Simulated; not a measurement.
Single points on Mo(C6H5F)(CO)3 (C₉H₅FMoO₃).

```yaml
crystal:
  periodic: [false, false, false]
  atoms:
    - {symbol: Mo, position_ang: [-0.032881, 0.007091, -0.703071]}
    - {symbol: C, position_ang: [1.364135, -0.297531, 1.176814]}
    - {symbol: F, position_ang: [2.671235, -0.582184, 1.203710]}
    - {symbol: C, position_ang: [0.961405, 1.067415, 1.177312]}
    - {symbol: C, position_ang: [-0.439165, 1.355217, 1.153263]}
    - {symbol: C, position_ang: [-1.406633, 0.306582, 1.201906]}
    - {symbol: C, position_ang: [-0.963534, -1.049302, 1.153261]}
    - {symbol: C, position_ang: [0.430019, -1.370762, 1.177438]}
    - {symbol: H, position_ang: [1.720820, 1.859709, 1.181155]}
    - {symbol: H, position_ang: [-0.769820, 2.403477, 1.130844]}
    - {symbol: H, position_ang: [-2.479092, 0.540379, 1.199866]}
    - {symbol: H, position_ang: [-1.700813, -1.864529, 1.131049]}
    - {symbol: H, position_ang: [0.790600, -2.407307, 1.181576]}
    - {symbol: C, position_ang: [1.526337, -0.324716, -1.869302]}
    - {symbol: O, position_ang: [2.474803, -0.525471, -2.519346]}
    - {symbol: C, position_ang: [-0.519489, 1.495443, -1.903465]}
    - {symbol: O, position_ang: [-0.820037, 2.394714, -2.585940]}
    - {symbol: C, position_ang: [-1.083993, -1.154219, -1.902464]}
    - {symbol: O, position_ang: [-1.723908, -1.853995, -2.584604]}
basis:
  gaussian: {orbitals: def2-TZVP, fitting: {mean_field: def2-universal-jkfit}, initial_orbitals: start.molden}
hamiltonian: {xc: {name: B3LYP}, dispersion: d4}
scf: {omitted_lower_state_checks: [starts]}
output: {orbitals: {seedname: orbitals}}
```

The file start.molden holds the orbitals of an earlier run on this structure, at another level or in another basis.

```sh
$ dft run in.yaml --threads 2 --pin off --events-out ev --progress --plain --max-ram 22528MiB --backend cuda --devices 0, --max-vram 18GiB
```

It prints (some lines left out):

```
Functional definition: B3LYP
  name "B3LYP"
  cite "Stephens, Devlin, Chabalowski & Frisch, J. Phys. Chem. 98, 11623 (1994) doi:10.1021/j100096a001"
  cite "Becke, Phys. Rev. A 38, 3098 (1988) doi:10.1103/PhysRevA.38.3098"
  cite "Lee, Yang & Parr, Phys. Rev. B 37, 785 (1988) doi:10.1103/PhysRevB.37.785"
  cite "Vosko, Wilk & Nusair, Can. J. Phys. 58, 1200 (1980) doi:10.1139/p80-159"
  parameter a0 = 0.2
  parameter ax = 0.72
  parameter ac = 0.81
  exchange = (1 - a0 - ax)*slater_x + ax*b88_x + a0*exact_x
  correlation = (1 - ac)*vwn_rpa_c + ac*lyp_c
these checks for a lower state are left out or cut short: starts
1328 factors; integrals over basis functions are off by at most 1.6e0 eV
mean field evaluation 1: about -20138.3370 eV, gradient 1.2e1 eV
mean field evaluation 2: about -20138.5342 eV, gradient 1.6e-1 eV
mean field evaluation 4: about -20138.5269 eV, gradient 1.2e-4 eV
mean field -20138.52693327 eV, -740.0772144139 hartree, gradient 2.1e-5 eV, S^2 0.000000; 0 other end points of the search recorded, 0 dependent functions left out
reference -20138.52729638 eV, -740.0772277578 hartree; 53, 53 occupied and 420, 420 virtual orbitals, 1328 factors
Total energy: -20139.74118241 eV, -740.1218372468 hartree
Checks for a lower state left out: starts
```

Run time 3.2 s (2 threads of AMD EPYC 7R13 on a shared host and a share (18 GiB) of an NVIDIA H100 80GB HBM3), peak host memory 0.98 GiB.

First input, but with `hamiltonian: {xc: {name: r2SCAN0}, dispersion: d4}` (abridged; 4 s):

```
Functional definition: r2SCAN0
mean field -20125.71770790 eV, -739.6064840641 hartree, gradient 1.2e-5 eV, S^2 0.000000
Total energy: -20125.96091916 eV, -739.6154219129 hartree
Checks for a lower state left out: starts
```

First input, but with `hamiltonian: {xc: lda}` (abridged; 3.2 s):

```
Functional definition: SPW92
mean field -19990.01675918 eV, -734.6195661797 hartree, gradient 1.8e-5 eV, S^2 0.000000
Total energy: -19990.01681604 eV, -734.6195682693 hartree
Checks for a lower state left out: starts
```

As the first input, with `gaussian: {orbitals: def2-TZVP, initial_orbitals: start.molden}`, `correlation: {method: mp2}` and without the key `hamiltonian` (abridged; 4.1 s):

```
Functional definition: HF
mean field -20016.04550480 eV, -735.5761049386 hartree, gradient 8.3e-6 eV, S^2 0.000000
13 core orbitals not correlated: weight in the atoms' cores, before any rotation towards them, 1.000 or more for the frozen orbitals, at most 0.000 for the correlated occupied ones
second order -78.44395044 eV of doubles, -0.00000000 eV of singles
Total energy: -20094.48945525 eV, -738.4588669461 hartree
Checks for a lower state left out: starts
```

As the first input, with `gaussian: {orbitals: def2-SVP, initial_orbitals: start.molden}`, `hamiltonian: {xc: pbe, dispersion: d4}` (abridged; 2 s):

```
Functional definition: PBE
mean field -20097.98798163 eV, -738.5874354194 hartree, gradient 2.6e-5 eV, S^2 0.000000
Total energy: -20098.74829267 eV, -738.6153763347 hartree
Checks for a lower state left out: starts
```

First input, but with `gaussian: {orbitals: def2-SVP, initial_orbitals: start.molden}`, `correlation: {method: ccsd_t}` and without the key `hamiltonian` (abridged; 9.6 s):

```
Functional definition: HF
mean field evaluation 16: about -19985.0818 eV, gradient 3.1e0 eV
mean field evaluation 32: about -19985.4662 eV, gradient 5.2e0 eV
mean field -19993.99901669 eV, -734.7659114440 hartree, gradient 2.0e-6 eV, S^2 0.000000
13 core orbitals not correlated: weight in the atoms' cores, before any rotation towards them, 1.000 or more for the frozen orbitals, at most 0.000 for the correlated occupied ones
second order -64.50783054 eV of doubles, -0.00000000 eV of singles
cycle   1  -59.36477519 eV  change     5.1e0 eV  update   3.3e-1
cycle   2  -62.34815226 eV  change    -3.0e0 eV  update   1.4e-1
cycle   3  -62.91164263 eV  change   -5.6e-1 eV  update   4.5e-2
cycle   4  -62.87960741 eV  change    3.2e-2 eV  update   1.4e-2
cycle   5  -62.86566445 eV  change    1.4e-2 eV  update   6.7e-3
cycle   6  -62.86730702 eV  change   -1.6e-3 eV  update   2.6e-3
cycle   7  -62.86615612 eV  change    1.2e-3 eV  update   1.5e-3
cycle   8  -62.86435356 eV  change    1.8e-3 eV  update   5.9e-4
cycle   9  -62.86518680 eV  change   -8.3e-4 eV  update   3.3e-4
cycle  10  -62.86556116 eV  change   -3.7e-4 eV  update   1.2e-4
cycle  11  -62.86528346 eV  change    2.8e-4 eV  update   7.5e-5
cycle  12  -62.86537028 eV  change   -8.7e-5 eV  update   2.7e-5
perturbative correction -3.23991523 eV, -0.1190646886 hartree
Total energy: -20060.10430219 eV, -737.1952358786 hartree
Checks for a lower state left out: starts
```

First input, but with `hamiltonian: {xc: r2scan, dispersion: d4}` (abridged; 2.9 s):

```
Functional definition: r2SCAN
mean field -20130.45479535 eV, -739.7805688168 hartree, gradient 2.1e-5 eV, S^2 0.000000
Total energy: -20130.66123457 eV, -739.7881553181 hartree
Checks for a lower state left out: starts
```

Geometry: PBE-D4/def2-SVP.

In the def2 sets Mo takes a core potential; there is no spin–orbit coupling. B3LYP takes the VWN-RPA correlation. Correlated methods freeze 13 core orbitals; core or outer-core shells of Mo are correlated, in sets that lack core-valence functions. Single mean-field runs in def2-TZVP are fitted with def2-universal-jkfit. At MP2/def2-TZVP the test of the restricted singlet for broken spin symmetry was undecided.
